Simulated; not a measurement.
Start from `C[O][W](=[O])(=[O])[F]` and change one atom or group to get `[CH3][W](=[O])(=[O])[F]`.

PBE0-D4/def2-TZVP geometries, multiplicity 1. Each molecule was computed in one conformer, which needn't be the lowest.

Elements past krypton have def2 core potentials.

```csv
property,`C[O][W](=[O])(=[O])[F]`
HOMO–LUMO gap (ωB97M-V/def2-TZVPP) / eV,11.83
size of the dipole moment (ωB97M-V/def2-TZVPP) / D,4.04
HOMO–LUMO gap (PBE0/def2-TZVPP) / eV,7.30
HOMO energy (PBE0/def2-TZVPP) / eV,-9.07
HOMO–LUMO gap (PBE/def2-TZVPP) / eV,4.90
size of the dipole moment (B3LYP/def2-TZVPP) / D,4.09
```

Task: What does the change do to each property? (Estimate.)

Result: The calculation gave: 
| property | `[CH3][W](=[O])(=[O])[F]` | shift |
| --- | --- | --- |
| HOMO–LUMO gap (ωB97M-V/def2-TZVPP) / eV | 11.34 | -0.49 |
| size of the dipole moment (ωB97M-V/def2-TZVPP) / D | 3.00 | -1.04 |
| HOMO–LUMO gap (PBE0/def2-TZVPP) / eV | 6.81 | -0.49 |
| HOMO energy (PBE0/def2-TZVPP) / eV | -9.26 | -0.19 |
| HOMO–LUMO gap (PBE/def2-TZVPP) / eV | 4.39 | -0.51 |
| size of the dipole moment (B3LYP/def2-TZVPP) / D | 3.01 | -1.08 |

With PBE0 the HOMO falls by 0.19 eV and the LUMO falls by 0.69 eV, so the gap narrows by about 0.50 eV. PBE moves the HOMO by -0.20 eV and ωB97M-V by -0.21 eV. The zero-point energy changes by -16.9 kJ/mol with -3 modes. Dipoles are sizes alone; their direction can turn.

B3LYP here is the variant with VWN-RPA as its local correlation; programs differ in this.

Positive LUMOs are unbound, so they and the gaps depend on the basis.

Wall-clock times of runs on species here (8 to 9 atoms): PBE0-D4/def2-TZVPP single point (2 runs), 1.7 to 3.3 s each; B97M-V/def2-TZVPP single point (2 runs), 4.7 to 12 s each; wB97M-V/def2-TZVPP single point (2 runs), 6 to 13 s each; PBE0-D4/def2-TZVP relaxation (2 runs), 13 s to 1.9 min each; PBE0-D4/def2-TZVP vibrational analysis (2 runs), 67 s to 2.2 min each. They ran on 4 threads of Arm Neoverse V2 or Intel Xeon Platinum 8488C. The hosts were shared with other jobs. The program was a development build.
